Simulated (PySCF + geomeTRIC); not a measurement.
Species: H₂BCl, SMILES `BCl` (charge 0, multiplicity 1).

### Question
Give a relaxed geometry from M06-2X/def2-TZVP (PySCF + geomeTRIC).

### Answer
The end point of this relaxation (the atoms follow the SMILES, hydrogens last).
Cartesian coordinates (Å) in one orientation:
```xyz
4

B     -0.155     0.006    -0.464
Cl     1.570    -0.057    -0.671
H     -0.645     1.050    -0.198
H     -0.768    -0.997    -0.598
```
